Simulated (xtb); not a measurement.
xtb input (GFN2-xTB):

```bash
xtb mol.xyz --gfn 2 --sp --chrg -1 --uhf 0
```
mol.xyz:
```
4

Te    -0.00016315    -0.22127057     0.12767449
F     -1.91165551    -0.25385779    -0.29829245
F      0.00103462     1.40321533    -0.80966397
F      1.91156352     0.12909464     0.37028156
```

Output:

```
           -------------------------------------------------
          |                Calculation Setup                |
           -------------------------------------------------

           -------------------------------------------------
          |                 G F N 2 - x T B                 |
           -------------------------------------------------

        Reference                      10.1021/acs.jctc.8b01176
      * Hamiltonian:
        H0-scaling (s, p, d)           1.850000    2.230000    2.230000
        zeta-weighting                 0.500000
      * Dispersion:
        s8                             2.700000
        a1                             0.520000
        a2                             5.000000
        s9                             5.000000
      * Repulsion:
        kExp                           1.500000    1.000000
        rExp                           1.000000
      * Coulomb:
        alpha                          2.000000
        third order                    shell-resolved
        anisotropic                    true
        a3                             3.000000
        a5                             4.000000
        cn-shift                       1.200000
        cn-exp                         4.000000
        max-rad                        5.000000

          ...................................................
          :                      SETUP                      :
          :.................................................:
          :  # basis functions                  22          :
          :  # atomic orbitals                  21          :
          :  # shells                            9          :
          :  # electrons                        28          :
          :  max. iterations                   250          :
          :  Hamiltonian                  GFN2-xTB          :
          :  restarted?                      false          :
          :  GBSA solvation                  false          :
          :  PC potential                    false          :
          :  electronic temp.          300.0000000     K    :
          :  accuracy                    1.0000000          :
          :  -> integral cutoff          0.2500000E+02      :
          :  -> integral neglect         0.1000000E-07      :
          :  -> SCF convergence          0.1000000E-05 Eh   :
          :  -> wf. convergence          0.1000000E-03 e    :
          :  Broyden damping             0.4000000          :
          :  net charge                         -1          :
          :  unpaired electrons                  0          :
          ...................................................

 iter      E             dE          RMSdq      gap      omega  full diag
   1    -17.5512120 -0.175512E+02  0.816E+00    3.99       0.0  T
   2    -17.5679949 -0.167830E-01  0.134E+01    3.91       1.0  T
   3    -17.5234656  0.445293E-01  0.170E+01    3.86       1.0  T
   4    -17.6105808 -0.871152E-01  0.322E+00    4.07       1.0  T
   5    -17.6097420  0.838835E-03  0.132E+00    4.13       1.0  T
   6    -17.6107746 -0.103260E-02  0.158E-01    4.14       1.0  T
   7    -17.6108659 -0.913216E-04  0.880E-02    4.13       1.0  T
   8    -17.6108747 -0.879966E-05  0.141E-02    4.14       3.5  T
   9    -17.6108747 -0.309592E-08  0.366E-03    4.14      13.6  T
  10    -17.6108747 -0.984803E-08  0.334E-04    4.14     149.5  T
  11    -17.6108747 -0.192628E-09  0.173E-04    4.14     289.1  T

   *** convergence criteria satisfied after 11 iterations ***

         #    Occupation            Energy/Eh            Energy/eV
      -------------------------------------------------------------
         1        2.0000           -0.6407363             -17.4353
       ...           ...                  ...                  ...
         8        2.0000           -0.2803391              -7.6284
         9        2.0000           -0.2657934              -7.2326
        10        2.0000           -0.2612714              -7.1096
        11        2.0000           -0.2573835              -7.0038
        12        2.0000           -0.2551174              -6.9421
        13        2.0000           -0.2234986              -6.0817
        14        2.0000           -0.1450619              -3.9473 (HOMO)
        15                          0.0069140               0.1881 (LUMO)
        16                          0.1650030               4.4900
        17                          0.2235879               6.0841
        18                          0.2660282               7.2390
        19                          0.4106558              11.1745
       ...                                ...                  ...
        21                          1.2388592              33.7111
      -------------------------------------------------------------
                  HL-Gap            0.1519759 Eh            4.1355 eV
             Fermi-level           -0.0690739 Eh           -1.8796 eV

 SCC (total)                   0 d,  0 h,  0 min,  0.005 sec
 SCC setup                      ...        0 min,  0.000 sec (  2.592%)
 Dispersion                     ...        0 min,  0.000 sec (  1.137%)
 classical contributions        ...        0 min,  0.000 sec (  0.494%)
 integral evaluation            ...        0 min,  0.001 sec ( 16.247%)
 iterations                     ...        0 min,  0.003 sec ( 54.735%)
 molecular gradient             ...        0 min,  0.001 sec ( 20.483%)
 printout                       ...        0 min,  0.000 sec (  3.980%)

         :::::::::::::::::::::::::::::::::::::::::::::::::::::
         ::                     SUMMARY                     ::
         :::::::::::::::::::::::::::::::::::::::::::::::::::::
         :: total energy             -17.605073066521 Eh    ::
         :: gradient norm              0.111920062358 Eh/a0 ::
         :: HOMO-LUMO gap              4.135475558586 eV    ::
         ::.................................................::
         :: SCC energy               -17.610874680934 Eh    ::
         :: -> isotropic ES            0.183927966711 Eh    ::
         :: -> anisotropic ES         -0.008025330602 Eh    ::
         :: -> anisotropic XC         -0.009158642863 Eh    ::
         :: -> dispersion             -0.002015279581 Eh    ::
         :: repulsion energy           0.005801614414 Eh    ::
         :: add. restraining           0.000000000000 Eh    ::
         :: total charge              -1.000000000000 e     ::
         :::::::::::::::::::::::::::::::::::::::::::::::::::::

           -------------------------------------------------
          |                Property Printout                |
           -------------------------------------------------

    * Orbital Energies and Occupations

         #    Occupation            Energy/Eh            Energy/eV
      -------------------------------------------------------------
         1        2.0000           -0.6407363             -17.4353
         2        2.0000           -0.5809463             -15.8084
         3        2.0000           -0.5535888             -15.0639
         4        2.0000           -0.5187271             -14.1153
         5        2.0000           -0.3071506              -8.3580
         6        2.0000           -0.3017862              -8.2120
         7        2.0000           -0.2982043              -8.1146
         8        2.0000           -0.2803391              -7.6284
         9        2.0000           -0.2657934              -7.2326
        10        2.0000           -0.2612714              -7.1096
        11        2.0000           -0.2573835              -7.0038
        12        2.0000           -0.2551174              -6.9421
        13        2.0000           -0.2234986              -6.0817
Note: The following floating-point exceptions are signalling: IEEE_DENORMAL
normal termination of xtb
        14        2.0000           -0.1450619              -3.9473 (HOMO)
        15                          0.0069140               0.1881 (LUMO)
        16                          0.1650030               4.4900
        17                          0.2235879               6.0841
        18                          0.2660282               7.2390
        19                          0.4106558              11.1745
        20                          0.5086840              13.8420
        21                          1.2388592              33.7111
      -------------------------------------------------------------
                  HL-Gap            0.1519759 Eh            4.1355 eV
             Fermi-level           -0.0690739 Eh           -1.8796 eV

     #   Z          covCN         q      C6AA      α(0)
     1  52 Te       2.169     0.231   403.480    37.125
     2   9 F        0.721    -0.458    14.284     4.463
     3   9 F        0.727    -0.315    12.498     4.175
     4   9 F        0.721    -0.458    14.284     4.463

 Mol. C6AA /au·bohr⁶  :        937.692712
 Mol. C8AA /au·bohr⁸  :      60197.009741
 Mol. α(0) /au        :         50.225814

Wiberg/Mayer (AO) data.
largest (>0.10) Wiberg bond orders for each atom

 ---------------------------------------------------------------------------
     #   Z sym  total        # sym  WBO       # sym  WBO       # sym  WBO
 ---------------------------------------------------------------------------
     1  52 Te   2.733 --     3 F    1.036     2 F    0.848     4 F    0.848
     2   9 F    0.924 --     1 Te   0.848
     3   9 F    1.103 --     1 Te   1.036
     4   9 F    0.924 --     1 Te   0.848
 ---------------------------------------------------------------------------

Topologies differ in total number of bonds
Writing topology from bond orders to xtbtopo.mol

molecular dipole:
                 x           y           z       tot (Debye)
 q only:       -0.001      -0.823       0.475
   full:       -0.001      -0.756       0.436       2.218
molecular quadrupole (traceless):
                xx          xy          yy          xz          yz          zz
 q only:      -10.253      -1.798       4.217      -3.134       1.577       6.036
  q+dip:      -11.880      -2.147       4.587      -3.740       2.346       7.293
   full:      -11.510      -1.880       5.391      -3.279       0.634       6.118

           -------------------------------------------------
          | TOTAL ENERGY              -17.605073066521 Eh   |
          | GRADIENT NORM               0.111920062358 Eh/α |
          | HOMO-LUMO GAP               4.135475558586 eV   |
           -------------------------------------------------

------------------------------------------------------------------------
------------------------------------------------------------------------
 total:
 SCF:
```

This state (charge -1, singlet) is run at the relaxed geometry of the species with charge 0 and multiplicity 2.
